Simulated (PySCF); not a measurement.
Order these species by their calculated properties.

All species are isolated and taken at one optimised geometry, non-relativistic unless stated; the electronic structure was computed with PySCF and density fitting.

The conformers computed, where there is a choice (atom-mapped SMILES and torsion angles):
- `[SiH3:1][NH:2][SiH2:3][SiH2:4][N:5]([SiH3:6])[SiH2:7][Cl:8]`: Si1–N2–Si3–Si4 46°, N2–Si3–Si4–N5 177°, Si3–Si4–N5–Si6 -80°, Si4–N5–Si7–Cl8 -156°
- `[O:1]=[CH:2][Si@H:3]([SiH3:4])[SiH2:5][SiH2:6][O:7][SiH3:8]`: O1–C2–Si3–Si4 97°, C2–Si3–Si5–Si6 35°, Si3–Si5–Si6–O7 156°, Si5–Si6–O7–Si8 -60°
- `[CH2:1]=[CH:2][c:3]1[n:4][n:5]([CH:6]([CH3:7])[CH3:8])[cH:9][p:10]1`: C1–C2–C3–N4 180°, N4–N5–C6–C7 118°
- `[CH3:1][CH2:2][C@@H:3]1[CH2:4][C@@H:5]([C:6](=[O:7])[F:8])[C@H:9]1[CH3:10]`: C1–C2–C3–C4 -70°, C4–C5–C6–O7 7°
- `[CH3:1][CH2:2][C:3]([CH3:4])([F:5])[F:6]`: C1–C2–C3–C4 58°
- `[SiH3:1][O:2][SiH2:3][Si@@H:4]1[CH2:5][Si@H:6]([SiH3:7])[O:8]1`: Si1–O2–Si3–Si4 -178°, O2–Si3–Si4–C5 -104°
- `[CH3:1][CH:2]([CH3:3])[n:4]1[cH:5][c:6]([Cl:7])[p:8][c:9]1[Cl:10]`: C1–C2–N4–C5 -62°
- `[CH3:1]/[CH:2]=[C:3](/[C:4](=[O:5])[F:6])[C:7]([CH3:8])([CH3:9])[CH3:10]`: C2–C3–C4–O5 156°, C2–C3–C7–C8 -104°
- `[CH3:1][O:2][c:3]1[p:4][c:5]([C:6]([F:7])([F:8])[F:9])[o:10][c:11]1[CH3:12]`: C1–O2–C3–P4 0°, P4–C5–C6–F7 -116°

The conformers of `C[C@@H]1CC[C@@](C)(C(=O)F)C1` and `CO[Si@@H]1[SiH2][SiH2][SiH2][Si@@H]1O` aren't listed.

Task: Rank by smallest rotational constant, highest first (GFN2-xTB).
A. `CC[C@@H]1C[C@@H](C(=O)F)[C@H]1C`
B. `CCC(C)(F)F`
C. `C=Cc1nn(C(C)C)cp1`
D. `[SiH3]N[SiH2][SiH2]N([SiH3])[SiH2]Cl`
E. `O=C[Si@@H]([SiH2][SiH2]O[SiH3])[SiH3]`

Result: B (2.603 GHz), A (0.678 GHz), C (0.605 GHz), E (0.363 GHz), D (0.280 GHz).

Task: Give the two extremes of that set in cm⁻¹.

Result: `[SiH3]N[SiH2][SiH2]N([SiH3])[SiH2]Cl`: 0.0093 cm⁻¹; `CCC(C)(F)F`: 0.0868 cm⁻¹.

Task: Rank by HOMO energy, highest first (PBE0/pcSseg-1 at GFN2-xTB geometries).
A. `C/C=C(/C(=O)F)C(C)(C)C`
B. `CC[C@@H]1C[C@@H](C(=O)F)[C@H]1C`
C. `[SiH3]N[SiH2][SiH2]N([SiH3])[SiH2]Cl`
D. `COC1=C(C)OC(C(F)(F)F)=P1`
E. `CC(C)N1C=C(Cl)P=C1Cl`
F. `[Si@@H]1(O[Si@H](C1)[SiH3])[SiH2]O[SiH3]`
G. `O=C[Si@H]([SiH3])[SiH2][SiH2]O[SiH3]`

Result: E (-6.52 eV), D (-6.75 eV), C (-7.20 eV), G (-7.39 eV), F (-7.63 eV), A (-7.85 eV), B (-8.63 eV).

Task: Give the two extremes of that set in hartree.

Result: `CC[C@@H]1C[C@@H](C(=O)F)[C@H]1C`: -0.317 Eh; `CC(C)n1cc(Cl)pc1Cl`: -0.240 Eh.

Task: Rank by HOMO–LUMO gap, highest first (PBE0/pcSseg-1 at GFN2-xTB geometries).
A. `O=C[Si@H]([SiH3])[SiH2][SiH2]O[SiH3]`
B. `C[C@@H]1CC[C@@](C)(C(=O)F)C1`
C. `C/C=C(/C(=O)F)C(C)(C)C`
D. `[SiH3]N([SiH2]Cl)[SiH2][SiH2]N[SiH3]`
E. `COc1pc(C(F)(F)F)oc1C`
F. `CC[C@@H]1C[C@@H](C(=O)F)[C@H]1C`
G. `CCC(C)(F)F`
H. `CO[Si@@H]1[SiH2][SiH2][SiH2][Si@@H]1O`

Result: G (10.55 eV), B (8.40 eV), F (8.22 eV), C (6.34 eV), D (6.22 eV), H (5.62 eV), A (5.41 eV), E (5.09 eV).

Task: Give the two extremes of that set in kcal/mol.

Result: `COc1pc(C(F)(F)F)oc1C`: 117 kcal/mol; `CCC(C)(F)F`: 243 kcal/mol.

Task: Rank by dipole moment, lowest first (PBE0/pcSseg-1 at GFN2-xTB geometries).
A. `C/C=C(/C(=O)F)C(C)(C)C`
B. `[C@H]1([C@H](C(F)=O)C[C@H]1CC)C`
C. `[SiH3]O[SiH2][Si@@H]1C[Si@H]([SiH3])O1`
D. `O=C[Si@H]([SiH3])[SiH2][SiH2]O[SiH3]`

Result: C (1.55 D), D (2.56 D), B (3.34 D), A (3.93 D).

Cost: 11 timed runs behind this (PBE0/pcSseg-1 NMR shielding; inputs of 14 to 23 atoms) needed 13 s to 3.2 min of wall time each (median 2.3 min), on one thread of various AMD EPYC, Arm Neoverse and Intel Xeon processors (where recorded). Some hosts were shared with other jobs.
